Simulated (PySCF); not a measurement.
F₃GeHO. Atoms are numbered in the order given.

```xyz
6

O      0.0757     1.7631     0.0000
Ge     0.0075     0.0092     0.0000
F     -0.8137    -0.6284    -1.3843
F      1.6248    -0.5817     0.0000
F     -0.8137    -0.6284     1.3843
H     -0.8220     2.1497     0.0000
```
Charge 0, spin multiplicity 1.

Geometry: PBE-D3(BJ)/def2-SVP. This is a generated structure with no PubChem entry under its InChIKey; it may be hypothetical. One conformer was computed; it need not be the lowest.

These are PBE/def2-TZVP (PySCF) values and carry that method's errors.

ESP charges are fitted to the potential on shells at 1.4 to 2.0 van der Waals radii. Atomic charges (e):

```json
[
 {"atom": "O1", "Mulliken": "-0.46", "ESP fit": "-0.56", "Löwdin": "-0.17", "meta-Löwdin": "-0.67", "IAO": "-0.70"},
 {"atom": "Ge2", "Mulliken": "1.02", "ESP fit": "0.93", "Löwdin": "0.23", "meta-Löwdin": "1.65", "IAO": "1.73"},
 {"atom": "F3", "Mulliken": "-0.30", "ESP fit": "-0.28", "Löwdin": "-0.09", "meta-Löwdin": "-0.45", "IAO": "-0.47"},
 {"atom": "F4", "Mulliken": "-0.29", "ESP fit": "-0.23", "Löwdin": "-0.07", "meta-Löwdin": "-0.44", "IAO": "-0.46"},
 {"atom": "F5", "Mulliken": "-0.30", "ESP fit": "-0.28", "Löwdin": "-0.09", "meta-Löwdin": "-0.45", "IAO": "-0.47"},
 {"atom": "H6", "Mulliken": "0.33", "ESP fit": "0.40", "Löwdin": "0.19", "meta-Löwdin": "0.36", "IAO": "0.38"}
]
```
